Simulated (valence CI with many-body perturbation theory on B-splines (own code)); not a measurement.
E1 transitions of Sg CI

Calculated by relativistic CI+MBPT: four valence electrons over a frozen Dirac-Fock core [He], radial functions for each j: 11 s, 11 p, 9 d, 7 f, 5 g, 2 h, 1 i, with the one-electron correlation potential Σ1 (screened to all orders), the two-electron term Σ2, the three-electron term Σ3, Breit, model QED; selected single and double excitations, second order for the rest (own B-spline code, finite nucleus).

The last digits are not significant, and no measured levels were compared; by estimate large intervals hold to a few tenths of a per cent, small ones and those within an open d or f shell to about a per cent. Among the levels kept, up to 270 cm⁻¹ of a level comes from second order outside the variational space, and about a tenth of that is noise between levels of different J, which matters for small intervals.

Lines 201 to 250 of 265 in falling wavelength, among levels below 2576.0 Ry, chosen from the strongest by gf and those to the six lowest levels. Wavelengths and rates use the calculated energies. Electric multipoles are in the length gauge, E1 and E2 with the static RPA response of the core. Weak lines are less certain than strong ones. Lines between different terms over intervals too small for the method are left out, as are lines whose strength nearly cancels. The highest levels of a list are the least certain.

Levels are named by their leading jj configuration (3d3/2^4 stands for four electrons in 3d with j = 3/2), which in mixed levels can hold well under half, so a name can repeat and another be missing. Letters in brackets count levels of one name in rising energy.

| λ vac (nm) | Upper | Lower | A (s⁻¹) | S (a.u.) with core polarisation | S without |
| --- | --- | --- | --- | --- | --- |
| 0.06274 | (2s^2 2p1/2 3p3/2) J=1 | (2s 2p1/2^2 2p3/2) J=2 | 7.51e+10 | 2.75e-08 | 2.75e-08 |
| 0.06128 | (2s 2p1/2^2 3d3/2) J=1 | (2s 2p1/2^2 2p3/2) J=1 | 9.11e+14 | 3.11e-04 | 3.11e-04 |
| 0.06127 | (2s 2p1/2^2 3d3/2) J=2 | (2s 2p1/2^2 2p3/2) J=1 | 8.44e+13 | 4.79e-05 | 4.79e-05 |
| 0.06083 | (2s 2p1/2^2 3d3/2) J=1 | (2s 2p1/2^2 2p3/2) J=2 | 1.91e+14 | 6.38e-05 | 6.38e-05 |
| 0.06082 | (2s 2p1/2^2 3d3/2) J=2 | (2s 2p1/2^2 2p3/2) J=2 | 1.08e+15 | 5.99e-04 | 5.99e-04 |
| 0.06079 | (2s^2 2p1/2 3d3/2) J=2 | (2s^2 2p1/2 2p3/2) J=2 | 1.04e+15 | 5.75e-04 | 5.75e-04 |
| 0.06076 | (2s^2 2p1/2 3d3/2) J=2 | (2s^2 2p1/2 2p3/2) J=1 | 1.16e+14 | 6.44e-05 | 6.45e-05 |
| 0.06071 | (2s^2 2p1/2 3d3/2) J=1 | (2s^2 2p1/2 2p3/2) J=2 | 1.87e+14 | 6.19e-05 | 6.20e-05 |
| 0.06067 | (2s^2 2p1/2 3d3/2) J=1 | (2s^2 2p1/2 2p3/2) J=1 | 9.65e+14 | 3.19e-04 | 3.19e-04 |
| 0.05965 | (2s 2p1/2^2 3d5/2) J=2 | (2s 2p1/2^2 2p3/2) J=1 | 6.05e+15 | 3.17e-03 | 3.17e-03 |
| 0.05957 | (2s 2p1/2^2 3p3/2) J=2 | (2s^2 2p1/2 2p3/2) J=2 | 1.03e+13 | 5.37e-06 | 5.37e-06 |
| 0.05954 | (2s 2p1/2^2 3p3/2) J=2 | (2s^2 2p1/2 2p3/2) J=1 | 9.16e+13 | 4.77e-05 | 4.77e-05 |
| 0.05953 | (2s 2p1/2^2 3p3/2) J=1 | (2s^2 2p1/2 2p3/2) J=2 | 3.36e+11 | 1.05e-07 | 1.05e-07 |
| 0.05950 | (2s 2p1/2^2 3p3/2) J=1 | (2s^2 2p1/2 2p3/2) J=1 | 7.98e+11 | 2.49e-07 | 2.49e-07 |
| 0.05929 | (2s 2p1/2^2 3d5/2) J=3 | (2s 2p1/2^2 2p3/2) J=2 | 6.76e+15 | 4.86e-03 | 4.87e-03 |
| 0.05922 | (2s 2p1/2^2 3d5/2) J=2 | (2s 2p1/2^2 2p3/2) J=2 | 6.24e+14 | 3.20e-04 | 3.20e-04 |
| 0.05921 | (2s^2 2p1/2 3d5/2) J=3 | (2s^2 2p1/2 2p3/2) J=2 | 6.77e+15 | 4.85e-03 | 4.85e-03 |
| 0.05921 | (2s^2 2p1/2 3d5/2) J=2 | (2s^2 2p1/2 2p3/2) J=2 | 6.83e+14 | 3.50e-04 | 3.50e-04 |
| 0.05918 | (2s^2 2p1/2 3d5/2) J=2 | (2s^2 2p1/2 2p3/2) J=1 | 6.06e+15 | 3.10e-03 | 3.10e-03 |
| 0.04847 | (2s^2 2p3/2 3p1/2) J=2 | (2s 2p1/2^2 2p3/2) J=1 | 9.77e+12 | 2.75e-06 | 2.75e-06 |
| 0.04847 | (2s^2 2p3/2 3p1/2) J=1 | (2s 2p1/2^2 2p3/2) J=1 | 3.17e+12 | 5.34e-07 | 5.34e-07 |
| 0.04827 | (2p3/2^4) J=0 | (2s 2p1/2^2 2p3/2) J=1 | 1.16e+09 | 6.42e-11 | 6.41e-11 |
| 0.04824 | (2s 2p3/2^3) J=1 | (2s^2 2p1/2^2) J=0 | 4.18e+08 | 6.95e-11 | 6.93e-11 |
| 0.04819 | (2s^2 2p3/2 3p1/2) J=2 | (2s 2p1/2^2 2p3/2) J=2 | 5.61e+12 | 1.55e-06 | 1.55e-06 |
| 0.04818 | (2s^2 2p3/2 3p1/2) J=1 | (2s 2p1/2^2 2p3/2) J=2 | 1.04e+13 | 1.72e-06 | 1.72e-06 |
| 0.04815 | (2s 2p1/2 2p3/2 3s) J=2 [a] | (2s 2p1/2^2 2p3/2) J=1 | 3.62e+12 | 9.98e-07 | 9.96e-07 |
| 0.04808 | (2s^2 2p1/2 4p1/2) J=1 | (2s 2p1/2^2 2p3/2) J=1 | 9.63e+11 | 1.58e-07 | 1.58e-07 |
| 0.04806 | (2s 2p1/2 2p3/2 3s) J=1 [a] | (2s 2p1/2^2 2p3/2) J=1 | 7.92e+11 | 1.30e-07 | 1.30e-07 |
| 0.04802 | (2s^2 2p1/2 4p1/2) J=0 | (2s 2p1/2^2 2p3/2) J=1 | 6.25e+12 | 3.42e-07 | 3.41e-07 |
| 0.04799 | (2s 2p1/2 2p3/2 3s) J=2 [b] | (2s 2p1/2^2 2p3/2) J=1 | 3.39e+13 | 9.23e-06 | 9.22e-06 |
| 0.04787 | (2s 2p1/2 2p3/2 3s) J=2 [a] | (2s 2p1/2^2 2p3/2) J=2 | 1.51e+14 | 4.09e-05 | 4.08e-05 |
| 0.04781 | (2s 2p1/2 2p3/2 3s) J=3 | (2s 2p1/2^2 2p3/2) J=2 | 2.89e+14 | 1.09e-04 | 1.09e-04 |
| 0.04780 | (2s 2p1/2 2p3/2 3s) J=1 [b] | (2s 2p1/2^2 2p3/2) J=1 | 2.19e+14 | 3.54e-05 | 3.53e-05 |
| 0.04780 | (2s^2 2p1/2 4p1/2) J=1 | (2s 2p1/2^2 2p3/2) J=2 | 2.05e+12 | 3.32e-07 | 3.31e-07 |
| 0.04779 | (2s 2p1/2 2p3/2 3s) J=0 | (2s 2p1/2^2 2p3/2) J=1 | 2.58e+14 | 1.39e-05 | 1.39e-05 |
| 0.04779 | (2s^2 2p1/2 3s) J=1 | (2s^2 2p1/2^2) J=0 | 2.47e+14 | 3.99e-05 | 3.98e-05 |
| 0.04778 | (2s 2p1/2 2p3/2 3s) J=1 [a] | (2s 2p1/2^2 2p3/2) J=2 | 2.33e+14 | 3.77e-05 | 3.76e-05 |
| 0.04776 | (2s 2p1/2 2p3/2 3s) J=2 [c] | (2s 2p1/2^2 2p3/2) J=1 | 2.22e+14 | 5.98e-05 | 5.96e-05 |
| 0.04776 | (2s 2p1/2 2p3/2 3s) J=1 [c] | (2s 2p1/2^2 2p3/2) J=1 | 6.30e+13 | 1.02e-05 | 1.01e-05 |
| 0.04771 | (2s 2p1/2 2p3/2 3s) J=2 [b] | (2s 2p1/2^2 2p3/2) J=2 | 1.26e+14 | 3.37e-05 | 3.36e-05 |
| 0.04754 | (2s^2 2p3/2 3s) J=2 | (2s^2 2p1/2 2p3/2) J=2 | 1.69e+14 | 4.47e-05 | 4.46e-05 |
| 0.04752 | (2s 2p1/2 2p3/2 3s) J=1 [b] | (2s 2p1/2^2 2p3/2) J=2 | 7.46e+10 | 1.18e-08 | 1.17e-08 |
| 0.04752 | (2s^2 2p3/2 3s) J=2 | (2s^2 2p1/2 2p3/2) J=1 | 1.62e+14 | 4.30e-05 | 4.29e-05 |
| 0.04752 | (2s^2 2p3/2 3s) J=1 | (2s^2 2p1/2 2p3/2) J=2 | 2.67e+14 | 4.24e-05 | 4.23e-05 |
| 0.04749 | (2s^2 2p3/2 3s) J=1 | (2s^2 2p1/2 2p3/2) J=1 | 6.55e+13 | 1.04e-05 | 1.04e-05 |
| 0.04749 | (2s 2p1/2 2p3/2 3s) J=2 [c] | (2s 2p1/2^2 2p3/2) J=2 | 6.83e+11 | 1.81e-07 | 1.79e-07 |
| 0.04748 | (2s 2p1/2 2p3/2 3s) J=1 [c] | (2s 2p1/2^2 2p3/2) J=2 | 1.61e+12 | 2.55e-07 | 2.54e-07 |
| 0.04693 | (2s^2 2p1/2 4s) J=1 | (2s^2 2p1/2 2p3/2) J=2 | 5.59e+14 | 8.56e-05 | 8.55e-05 |
| 0.04692 | (2s^2 2p1/2 4s) J=0 | (2s^2 2p1/2 2p3/2) J=1 | 6.64e+14 | 3.38e-05 | 3.38e-05 |
| 0.04691 | (2s^2 2p1/2 4s) J=1 | (2s^2 2p1/2 2p3/2) J=1 | 1.09e+14 | 1.66e-05 | 1.66e-05 |

Timing: the calculation behind this took 2.6 min on one thread of Arm Neoverse V2. The host was shared with other jobs, which can slow a run.
